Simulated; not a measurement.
C₂H₄BP, SMILES `C#CBP`, 8 atoms. Charge 0, multiplicity 1. All runs use 2 threads of an Arm Neoverse V1 on a shared host. Correlated methods freeze the cores. Open-shell runs search over several starts.

Task: How many basis functions does each run have, and how long does it take? direct RPA on PBE orbitals/def2-TZVPP energy; UKS r2SCAN-D4/def2-TZVPP energy of the cation; RKS PBE0-D4/def2-SVP energy; RKS BHLYP-D4/def2-TZVPP energy; UKS ωB97M-V/def2-TZVPP energy of the cation; RKS PBE0-D4/def2-QZVPP energy; RKS ωB97M-V/def2-QZVPP energy; UHF-MP2/def2-QZVPP energy of the cation; RKS PBE0-D4/def2-TZVPP energy; RKS revPBE-D4/def2-TZVPP energy; UKS PBE0-D4/def2-TZVPP energy of the cation; UKS B2PLYP (frozen core)/def2-TZVPP energy of the cation. (Best estimate.)

Result: Computed: Other jobs shared the machine, so times are rough.

```csv
level,job,functions,wall time,peak host memory (GiB)
RKS PBE0-D4/def2-SVP,energy,80,0.85 s,0.14
RKS revPBE-D4/def2-TZVPP,energy,191,1.9 s,0.19
RKS PBE0-D4/def2-TZVPP,energy,191,2.5 s,0.33
RKS BHLYP-D4/def2-TZVPP,energy,191,2.6 s,0.34
direct RPA on PBE orbitals/def2-TZVPP,energy,191,5.5 s,0.38
UKS PBE0-D4/def2-TZVPP,energy of the cation,191,6.5 s,0.45
RKS PBE0-D4/def2-QZVPP,energy,361,6.5 s,0.83
UKS r2SCAN-D4/def2-TZVPP,energy of the cation,191,13 s,0.31
UKS B2PLYP (frozen core)/def2-TZVPP,energy of the cation,191,16 s,0.47
RKS ωB97M-V/def2-QZVPP,energy,361,17 s,1
UKS ωB97M-V/def2-TZVPP,energy of the cation,191,29 s,0.65
UHF-MP2/def2-QZVPP,energy of the cation,361,66 s,1.5
```
